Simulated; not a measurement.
Results of a calculation; reference values are marked as such.
The lead ion Pb4+, configuration [Xe] 4f14 5d10. Level of theory: scalar-relativistic Kohn-Sham, SCAN, spin-polarised, spherical densities, finite nucleus; meta-GGA in the generalised Kohn-Sham scheme; Fermi nuclear charge, rms radius 5.5012 fm (a radial shooting solver on a logarithmic mesh with Libxc functionals).

Local quantities along the radius. ELF = 1/(1 + alpha^2) is the electron localisation function; alpha = (tau - tau_W)/tau_unif compares the Pauli kinetic energy density with that of the uniform gas (summed over spins). tau is taken from the large components.

r (bohr)     ELF    alpha
0.0006133  1.000  0.02035
0.0008246  1.000  0.02143
0.0011     0.999  0.02310
0.001479   0.999  0.02576
0.001988   0.999  0.02993
0.002652   0.999  0.03640
0.003565   0.998  0.04752
0.004793   0.995  0.06744
0.006393   0.989   0.1048
0.008595   0.966   0.1866
0.01156    0.875   0.3773
0.01541    0.618   0.7857
0.02072    0.357    1.342
0.02786    0.394    1.241
0.03716    0.638   0.7531
0.04996    0.741   0.5913
0.06716    0.546   0.9120
0.08958    0.349    1.366
0.1204     0.591   0.8322
0.1619     0.698   0.6574
0.216      0.348    1.370
0.2904     0.454    1.096
0.3904     0.720   0.6231
0.5207     0.510   0.9806
0.7        0.325    1.440
0.9412     0.658   0.7216
1.255      0.654   0.7278
1.688      0.369    1.308
2.269      0.084    3.304
3.026      0.006    12.88
4.069      0.000    108.1

On this mesh the ELF has minima near r = 0.024, 0.090, 0.25, 0.70 bohr, which separate the shells, and maxima near 0.050 (0.74), 0.14 (0.70), 0.39 (0.72), 1.1 (0.70).

Time and hardware: the run behind this needed 0.34 s of wall time on one thread (processor not recorded).
